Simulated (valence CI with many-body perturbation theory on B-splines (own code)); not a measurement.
# Level structure of Cn78+

Level of theory: configuration interaction combined with many-body perturbation theory (CI+MBPT): six valence electrons over a frozen Dirac-Fock core [Ar] 3d10, radial functions for each j: 9 s, 9 p, 8 d, 6 f, 3 g, 1 h, with the one-electron correlation potential Σ1 (screened to all orders), the two-electron term Σ2, the three-electron term Σ3, Breit, model QED; selected single and double excitations, second order for the rest, scaled by the run's own slope (own B-spline code, finite nucleus).

The last digits are not significant, and no measured levels were compared; by estimate large intervals hold to a few tenths of a per cent, small ones and those within an open d or f shell to about a per cent. Among the levels kept, up to 700 cm⁻¹ of a level comes from second order outside the variational space, and about a tenth of that is noise between levels of different J, which matters for small intervals. The start configuration was taken from a lighter ion of the sequence.

Levels 1 to 39 of 39, with energies above the lowest level, (4s^2 4p1/2^2 4p3/2^2) J=2. "Leading %" is the weight of the configuration and term that name the level; weights of strongly mixed levels are sums over their largest components and can fall short, so below about 35 % the name and the second component can differ from the true leading terms, or belong to a minority configuration. In the jj column 3d3/2^4 stands for four electrons in 3d with j = 3/2. Lifetimes count E1, E2, E3, M1 and M2 decay at the calculated energies, and are blank where another channel may lead or the interval is too uncertain; long ones can be off by a factor of two.

```tsv
No.	Configuration	Term	J	E (× 10³ cm⁻¹)	Leading %	g	Lifetime	Leading jj
1	4s²4p⁴	³P	2	0.00	67	1.322		4s^2 4p1/2^2 4p3/2^2 (100 %)
2	4s²4p⁴	¹S	0	129.08	66		78.9 ms	4s^2 4p1/2^2 4p3/2^2 (100 %)
3	4s²4p³4d	³D°	2	2410.0	33	1.045	18.4 ps	4s^2 4p1/2^2 4p3/2 4d3/2 (100 %)
4	4s²4p³4d	³P°	0	2455.3	65		5.05 s	4s^2 4p1/2^2 4p3/2 4d3/2 (100 %)
5	4s²4p³4d	³D°	1	2469.5	36	1.073	7.89 ps	4s^2 4p1/2^2 4p3/2 4d3/2 (100 %)
6	4s²4p³4d	³F°	3	2471.4	27	1.064	53.1 ps	4s^2 4p1/2^2 4p3/2 4d3/2 (99 %)
7	4s²4p³4d	³F°	4	3787.6	52	1.240	39.3 ns	4s^2 4p1/2^2 4p3/2 4d5/2 (100 %)
8	4s²4p³4d	³D°	2	3862.0	34	1.212	702 fs	4s^2 4p1/2^2 4p3/2 4d5/2 (100 %)
9	4s²4p³4d	³D°	3	4001.5	47	1.216	259 fs	4s^2 4p1/2^2 4p3/2 4d5/2 (99 %)
10	4s²4p³4d	³D°	1	4060.7	31	1.069	409 fs	4s^2 4p1/2^2 4p3/2 4d5/2 (99 %)
11	4s²4p²4d²	³F	2	4868.5	41	0.773	6.66 ps	4s^2 4p1/2^2 4d3/2^2 (100 %)
12	4s²4p²4d²	³P	0	5007.9	59		5.34 ps	4s^2 4p1/2^2 4d3/2^2 (100 %)
13	4s²4p²4d²	³F	3	6290.9	30	1.063	722 fs	4s^2 4p1/2^2 4d3/2 4d5/2 (89 %)
14	4s²4p²4d²	¹G	4	6312.4	20	1.032	1.91 ps	4s^2 4p1/2^2 4d3/2 4d5/2 (75 %)
15	4s²4p²4d²	³F	2	6353.1	20	1.128	536 fs	4s^2 4p1/2^2 4d3/2 4d5/2 (91 %)
16	4s²4p²4d²	³P	1	6398.2	38	1.494	431 fs	4s^2 4p1/2^2 4d3/2 4d5/2 (100 %)
17	4s²4p³4f	³F	3	6511.2	30	0.984	388 fs	4s^2 4p1/2^2 4p3/2 4f5/2 (89 %)
18	4s²4p³4f	³F	2	6552.1	36	0.920	476 fs	4s^2 4p1/2^2 4p3/2 4f5/2 (92 %)
19	4s²4p³4f	³D	1	6577.5	60	0.482	574 fs	4s^2 4p1/2^2 4p3/2 4f5/2 (100 %)
20	4s²4p³4f	³G	4	6645.7	22	1.054	257 fs	4s^2 4p1/2^2 4p3/2 4f5/2 (72 %)
21	4s²4p³4f	³G	5	6982.0	52	1.189	1.11 ps	4s^2 4p1/2^2 4p3/2 4f7/2 (100 %)
22	4s²4p³4f	³F	3	6986.3	33	1.139	1.22 ps	4s^2 4p1/2^2 4p3/2 4f7/2 (99 %)
23	4s²4p³4f	³F	4	7001.8	46	1.153	1.26 ps	4s^2 4p1/2^2 4p3/2 4f7/2 (93 %)
24	4s²4p³4f	¹D	2	7099.5	29	1.038	1.26 ps	4s^2 4p1/2^2 4p3/2 4f7/2 (98 %)
25	4s²4p⁴	³P	1	7575.0	99	1.488	54.7 ps	4s^2 4p1/2 4p3/2^3 (99 %)
26	4s²4p⁴	¹D	2	7634.0	67	1.147	22.9 ps	4s^2 4p1/2 4p3/2^3 (99 %)
27	4s²4p²4d²	³F	4	7831.2	33	1.178	211 fs	4s^2 4p1/2^2 4d5/2^2 (97 %)
28	4s²4p²4d²	³P	2	7867.6	22	1.188	220 fs	4s^2 4p1/2^2 4d5/2^2 (98 %)
29	4s²4p²4d²	³P	0	7991.9	62		221 fs	4s^2 4p1/2^2 4d5/2^2 (99 %)
30	4s²4p²4d4f	³H°	4	8861.7	42	0.821	9.09 ps	4s^2 4p1/2^2 4d3/2 4f5/2 (100 %)
31	4s²4p²4d4f	³F°	2	8915.1	38	0.823	830 fs	4s^2 4p1/2^2 4d3/2 4f5/2 (99 %)
32	4s²4p²4d4f	³G°	3	9019.9	40	0.816	333 fs	4s^2 4p1/2^2 4d3/2 4f5/2 (99 %)
33	4s²4p²4d4f	³D°	1	9106.4	36	0.877	487 fs	4s^2 4p1/2^2 4d3/2 4f5/2 (99 %)
34	4s4p⁵	³P°	2	9348.2	94	1.478	67.8 fs	4s 4p1/2^2 4p3/2^3 (94 %)
35	4s²4p²4d4f	³G°	4	9398.4	24	1.059	1.26 ps	4s^2 4p1/2^2 4d3/2 4f7/2 (99 %)
36	4s²4p²4d4f	³F°	3	9444.0	25	1.137	1.21 ps	4s^2 4p1/2^2 4d3/2 4f7/2 (99 %)
37	4s²4p²4d4f	³H°	5	9470.7	28	1.029	1.41 ps	4s^2 4p1/2^2 4d3/2 4f7/2 (98 %)
38	4s²4p²4d4f	³P°	2	9499.6	25	1.301	1.12 ps	4s^2 4p1/2^2 4d3/2 4f7/2 (100 %)
39	4s4p⁵	¹P°	1	9524.2	56	1.170	35.7 fs	4s 4p1/2^2 4p3/2^3 (86 %)
```

The ionisation energy to 4s²4p³ ²P°3/2 of the next ion comes out as 6498.7 eV. All 39 levels together are meant to be complete up to 9821.8 × 10³ cm⁻¹.

The calculation behind this needed 9.9 min of wall time on one thread of Intel Xeon at 2.3 GHz. The host was shared with other jobs.
